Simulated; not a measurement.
Reactions of C₄H₆BF (`C=C=C(F)BC`).

Isolated molecules relaxed with PBE0-D4/def2-TZVP; ΔE leaves out vibrations. CCSD(T)/CBS is the MP2 limit (def2-TZVPP, def2-QZVPP) plus CCSD(T) − MP2 in def2-TZVPP, frozen cores. This one scheme is used for every species. For Se outer-core shells are correlated without core-valence functions, which leaves a few kJ/mol of doubt a bond. Scalar relativity is left out up to krypton. One conformer a species, not always the lowest.

Order these by ΔE at CCSD(T)/CBS, lowest first. (Estimate.)
A. `C=C=C(F)BC` + HCl → `C=C=C(F)Cl` + `BC`
B. `C=C=C(F)BC` + `NC=[Se]` → `CBNC=[Se]` + `C=C=CF`
C. `C=C=C(F)BC` + `F[CH2][AlH2]` → `CB[CH](F)[AlH2]` + `C=C=CF`
D. `C=C=C(F)BC` + dimethyl ether → `CBOC` + `C=C=C(C)F`
E. `C=C=C(F)BC` + `O[SiH2]F` → `CBO[SiH2]F` + `C=C=CF`

D (-1.77 eV), E (-0.97 eV), B (-0.80 eV), C (+0.10 eV), A (+1.22 eV).

Largest T1 diagnostic: 0.017, for `CBNC=[Se]`.

Wall times of runs on species here: PBE0-D4/def2-TZVP vibrational analysis (11 runs), 1.5 s to 7.5 min each. They ran on 2 to 4 threads of Arm Neoverse V1 (where recorded). Some shared hosts; development build.
